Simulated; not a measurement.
Po XLVIII, 37 electrons, occupied as [Kr] 4d1.

Calculated with a radial shooting solver on a logarithmic mesh with Libxc functionals: non-relativistic Kohn-Sham, HCTH/407, spin-polarised, spherical densities, point nucleus; open shells are filled with parallel spins first (spin-orbit coupling, left out, can overturn this in heavy ions); relativity is left out, which matters for an element this heavy.

Energy parts (hartree):
part                       energy
total                 -19151.2163
kinetic                19148.5927
electron-nucleus      -41941.3876
Hartree                 3931.1174
exchange-correlation    -289.5388

Orbitals (lengths in bohr, moments of r in powers of bohr; r(90%) holds 90 % of the orbital's charge):
| orbital | occ. | eigenvalue (hartree) | r(90%) | <1/r> | <r^2> |
|---|---|---|---|---|---|
| 1s up | 1 | -3139.256 | 0.0320 | 83.42 | 0.0004338 |
| 1s down | 1 | -3139.253 | 0.0320 | 83.42 | 0.0004338 |
| 2s up | 1 | -604.4523 | 0.116 | 19.72 | 0.006694 |
| 2s down | 1 | -604.3912 | 0.116 | 19.72 | 0.006694 |
| 2p up | 3 | -586.0988 | 0.103 | 19.76 | 0.004927 |
| 2p down | 3 | -586.0503 | 0.103 | 19.76 | 0.004927 |
| 3s up | 1 | -207.8206 | 0.271 | 7.830 | 0.03966 |
| 3s down | 1 | -207.7780 | 0.271 | 7.832 | 0.03963 |
| 3p up | 3 | -199.3029 | 0.263 | 7.786 | 0.03623 |
| 3p down | 3 | -199.2627 | 0.263 | 7.788 | 0.03621 |
| 3d up | 5 | -183.6907 | 0.236 | 7.708 | 0.02749 |
| 3d down | 5 | -183.6410 | 0.236 | 7.709 | 0.02748 |
| 4s up | 1 | -99.81346 | 0.514 | 3.942 | 0.1500 |
| 4s down | 1 | -99.66443 | 0.515 | 3.938 | 0.1502 |
| 4p up | 3 | -95.98203 | 0.513 | 3.893 | 0.1472 |
| 4p down | 3 | -95.83063 | 0.513 | 3.890 | 0.1474 |
| 4d up | 1 | -89.20678 | 0.503 | 3.796 | 0.1377 |
| 4d down | 0 | -89.05005 | 0.504 | 3.794 | 0.1379 |

The highest occupied level is 4d up at -2427.4 eV. Summed over all electrons, <r^2> = 1.937 bohr^2, which gives a Langevin (diamagnetic) susceptibility term of -1.53 x 10^-6 cm^3/mol. The electron density at the nucleus is 4.266e+05 e/bohr^3. For comparison, the ionisation energy in NIST's Atomic Spectra Database is 2480 eV (theoretical). In exact Kohn-Sham theory the highest level is minus the ionisation energy; the functional's error, spin-orbit coupling or QED terms that a run lacks, the filling of open shells and the uncertainty of a tabulated value can all part the two. The spin density at the nucleus is -1.412 e/bohr^3 (1s -0.484, 2s -1.339, 3s -2.987, 4s 3.397). Spin moment in Bohr magnetons: 1.

Timing: the calculation behind this took 0.19 s (wall time) on one thread (processor not recorded).
